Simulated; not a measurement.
Results of a calculation; reference values are marked as such.
Problem. Ionisation of the rutherfordium ion Rf2+, [Rn] 5f14 7s2, to Rf3+, [Rn] 5f14 7s1, under several functionals. Scalar-relativistic Kohn-Sham, spin-polarised, spherical densities, finite nucleus; open shells are filled with parallel spins first (spin-orbit coupling, left out, can overturn this in heavy ions); a radial shooting solver on a logarithmic mesh with Libxc functionals. Known Delta-SCF values: LDA (Slater exchange, Perdew-Wang correlation) 24.254 eV; BLYP 24.000 eV; B86b exchange with PBE correlation 23.883 eV. What does PW91 give, and what is its highest occupied eigenvalue?

Solution. 23.939 eV by Delta-SCF; the 7s eigenvalue is -20.383 eV. NIST: 23.84 eV (theoretical).

Run times: 8 timed runs behind this took 0.38 to 0.47 s of wall time each (median 0.4 s), on one thread (processor not recorded).
